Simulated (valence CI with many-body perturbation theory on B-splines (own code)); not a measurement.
Sensitivity of CI+MBPT for Ra⁷³⁺

Calculated by valence CI with perturbative core correlation (CI+MBPT): five valence electrons over a frozen Dirac-Fock core [Ne], a basis of 6 s, 6 p, 5 d, 3 f, 1 g functions for each j, with the one-electron correlation potential Σ1 (screened to all orders), the two-electron term Σ2, the three-electron term Σ3, Breit, model QED; selected single and double excitations, second order for the rest, scaled by the run's own slope (own B-spline code, finite nucleus).

The last digits are not significant, and no measured levels were compared; by estimate large intervals hold to a few tenths of a per cent, small ones and those within an open d or f shell to about a per cent. Among the levels kept, up to 800 cm⁻¹ of a level comes from second order outside the variational space, and about a tenth of that is noise between levels of different J, which matters for small intervals.

The reference run has the lowest level (3s^2 3p1/2^2 3p3/2) J=3/2 and an ionisation energy of 9198.25 eV. Its largest variational space holds 10000 state functions.

Levels are named by their leading jj configuration (3d3/2^4 stands for four electrons in 3d with j = 3/2), which in mixed levels can hold well under half, so a name can repeat and another be missing. Letters in brackets count levels of one name in rising energy.

Changed runs:
A. size limit of the variational space 10000 → 1500; second order for the rest on → off
B. size limit of the variational space 10000 → 1500; highest l in the core sums 6 → 7; second order for the rest on → off
C. QED terms on → off
D. correlating orbitals by l 3 3 3 2 1 → 0 0 0 0 0 (bad on purpose)

Excitation energies of the reference run in cm⁻¹, and shifts in cm⁻¹:

| Level | Reference | A | B | C | D |
| --- | --- | --- | --- | --- | --- |
| (3s^2 3p1/2^2 3d3/2) J=3/2 | 2318830 | +529 | +566 | +16106 | +1276 |
| (3s^2 3p1/2^2 3d5/2) J=5/2 | 3921790 | +1961 | +1992 | +12518 | +1429 |
| (3s^2 3p1/2 3p3/2^2) J=3/2 | 6539970 | +1558 | +1556 | -4347 | -1807 |
| (3s^2 3p1/2 3p3/2^2) J=5/2 | 6652600 | +1695 | +1693 | -4276 | -934 |
| (3s^2 3p1/2 3p3/2^2) J=1/2 | 6809830 | -147 | -149 | -4236 | -375 |
| (3s 3p1/2^2 3p3/2^2) J=5/2 | 8418040 | +3426 | +3430 | +60216 | -1846 |
| (3s 3p1/2^2 3p3/2^2) J=3/2 | 8680190 | +2727 | +2744 | +39216 | -782 |
| (3s 3p1/2^2 3p3/2^2) J=1/2 | 8729280 | +252 | +260 | +52450 | -467 |
| (3s^2 3p1/2 3p3/2 3d3/2) J=5/2 [a] | 8824110 | +2784 | +2820 | +12204 | -666 |
| (3s^2 3p1/2 3p3/2 3d3/2) J=1/2 [a] | 8863280 | +47 | +82 | +13574 | -1049 |
| (3s^2 3p1/2 3p3/2 3d3/2) J=3/2 [a] | 8874760 | +2604 | +2636 | +19761 | -722 |
| (3s^2 3p1/2 3p3/2 3d3/2) J=7/2 | 8944140 | +2485 | +2521 | +11673 | +446 |
| Ionisation energy (eV) | 9198.25 | -0.42 | -0.42 | +1.54 | -0.78 |

Cost: 5 timed runs behind this took 8.7 to 18 s of wall time each (median 9 s), on one thread of Arm Neoverse V1. The hosts were shared, so the times are rough.
